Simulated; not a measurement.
An input meant for Cu(CO)Cl (CuCClO) (charge 0, singlet).

```yaml
crystal:
  periodic: [false, false, false]
  atoms:
    - {symbol: Cu, position_ang: [-0.004215, 0.001854, -0.653722]}
    - {symbol: C, position_ang: [0.006986, -0.002962, 1.118017]}
    - {symbol: O, position_ang: [0.014233, -0.006153, 2.251527]}
    - {symbol: Cl, position_ang: [-0.017003, 0.007261, -2.715822]}
basis:
  gaussian: {orbitals: cc-pVTZ-DK}
hamiltonian: {xc: {name: HF}}
correlation: {method: mp2, frozen_orbitals: {Cu: 0}}
```

```sh
$ dft run in.yaml --threads 4 --pin off --events-out ev --progress --plain --max-ram 3916MiB
```

It prints (some lines left out):

```
Functional definition: HF
Error: "frozen_orbitals" has no count for C
```

In this input frozen orbitals are typed for one element alone, and the program wants a count for each (the count typed has to fit that element's core, too). The program refused the input.

Timing: the calculation behind this (4 atoms in its input) lasted 0.05 s of wall time on 4 threads of Arm Neoverse V2. The host was shared, so the time is rough. The program was a development build.
